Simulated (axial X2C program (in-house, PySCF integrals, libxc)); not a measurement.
**Curves of SBkS(+3) from open-shell CI on f(δφ)4 f(π)0**

Calculated with an axial X2C code built on PySCF integrals: two-component X2C with atomic mean-field Coulomb and Gaunt terms, basis S dyall-v3z, Bk dyall-v3z (cores contracted in-house). Orbitals come from Hartree–Fock averaged over the configuration Bk f(δφ)4 f(π)0; CI then distributes these electrons over the f(δφ), f(π) shells of Bk.

Scan along the symmetric stretch (R is each bond); masses S 31.972 u, Bk 247.070 u, S 31.972 u. Energies in cm⁻¹ from the lowest point; levels are followed by energy order within each Ω. Lowest level at 2.983 Å: 99% f(δφ)4.

| R (Å) | (1)Ω=0 | (1)Ω=1 | (1)Ω=6 | (1)Ω=5 | (1)Ω=2 |
| --- | --- | --- | --- | --- | --- |
| 2.774 | 2222 | 2834 | 4917 | 4882 | 5390 |
| 2.879 | 504 | 1114 | 3201 | 3200 | 3635 |
| 2.983 | 0 | 608 | 2723 | 2729 | 3093 |
| 3.102 | 462 | 1067 | 3231 | 3228 | 3519 |
| 3.222 | 1700 | 2302 | 4523 | 4500 | 4734 |
| 3.356 | 3672 | 4277 | 6554 | 6499 | 6714 |
| 3.520 | 6591 | 7214 | 9517 | 9416 | 9771 |

Problem. Fit the curves (1)Ω=0, (1)Ω=1, (1)Ω=6, (1)Ω=5, (1)Ω=2 near their minima.

Solution. From the open-shell CI curves, Te from the lowest:

```
 level  Te (cm⁻¹)  Re (Å)  ωe (cm⁻¹)
(1)Ω=0          0   2.986      202.9
(1)Ω=1        608   2.987      202.8
(1)Ω=6       2723   2.982      205.8
(1)Ω=5       2729   2.982      204.1
(1)Ω=2       3091   2.990      202.4
```

Without dynamic correlation distances can be off by several hundredths of an Å (long for ionic bonds, short for multiple bonds) and the wavenumbers are rough.

The 5 lowest curves are shown; the next is (1)Ω=4, from 6252 cm⁻¹.

There is no dynamic correlation: spin–orbit spacings and, for f shells, spacings inside one term are the most reliable numbers, splittings between terms come out too wide, and energies between configurations are not reliable, so the lowest level need not be the ground state of the molecule. At most 6 roots were kept for each Ω > 0 (twice that for Ω = 0) within 3.5 eV of the lowest, so higher up levels can be missing between those listed; levels with Ω > 0 are doubly degenerate and listed once, Ω = 0 levels singly. States that fill the shells left empty in the average are placed too high. The molecule was held linear; bending was not examined.

Timing: 9 timed runs behind this (inputs of 3 atoms) needed 3 s to 1.8 min of wall time each (median 4.4 s), on one thread of Arm Neoverse V2. The hosts were shared with other jobs, which can slow a run.
